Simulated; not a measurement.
Polarisabilities and homonuclear dispersion coefficients (atomic units). Calculated with a radial shooting solver on a logarithmic mesh with Libxc functionals: non-relativistic Kohn-Sham, LDA (Slater exchange, Perdew-Wang correlation), spin-polarised, spherical densities, point nucleus; open shells are filled with parallel spins first (spin-orbit coupling, left out, can overturn this in heavy ions). Response by self-consistent Sternheimer equations with the Hartree and adiabatic LDA kernel. For heavy and open-shell atoms this level of theory can miss by tens of per cent. "Uncoupled" leaves out the induced potential. Quadrupole and octupole values are given only where no p, d or f shell is open. The Sternheimer factor gamma scales a distant field gradient at the nucleus by 1 - gamma.

| species | configuration | alpha1 (bohr^3) | alpha1, uncoupled | alpha2 (bohr^5) | alpha3 (bohr^7) | C6 | C8 | Sternheimer gamma | recommended alpha1 |
|---|---|---|---|---|---|---|---|---|---|
| Xe | [Xe] | 28.79 | 47.85 | 237.5 | 3971 | 308.0 | 13280 | -159 | 27.32 +/- 0.2 |
| Cs+ | [Xe] | 16.48 | 28.07 | 96.82 | 1088 | 143.6 | 4505 | -106 | - |
| Ba2+ | [Xe] | 10.99 | 18.93 | 51.29 | 432.3 | 81.05 | 2022 | -80.1 | - |
| La3+ | [Xe] | 7.946 | 13.78 | 31.39 | 207.5 | 50.85 | 1055 | -64.5 | - |
| Ce4+ | [Xe] | 6.045 | 10.52 | 21.62 | 112.0 | 34.14 | 604.1 | -53.4 | - |
| Pr5+ | [Xe] | 4.765 | 8.307 | 19.25 | 65.64 | 24.05 | 363.3 | -42.4 | - |
| Nd6+ | [Kr] 4d10 4f2 5s2 5p4 | 3.938 | 6.984 | - | - | 16.47 | - | - | - |
| Pm7+ | [Kr] 4d10 4f3 5s2 5p3 | 3.249 | 5.784 | - | - | 11.62 | - | - | - |
| Sm8+ | [Kr] 4d10 4f4 5s2 5p2 | 2.716 | 4.863 | - | - | 8.287 | - | - | - |

Recommended values: Schwerdtfeger and Nagle, table of static dipole polarisabilities (2023 update), measured or computed.

Beside tabulated values, note that relativity, absent from the non-relativistic runs, is large for the heavy elements.

Run times: 9 timed runs behind this took 1.2 to 4.1 s of wall time each (median 1.3 s), on one thread (processor not recorded).
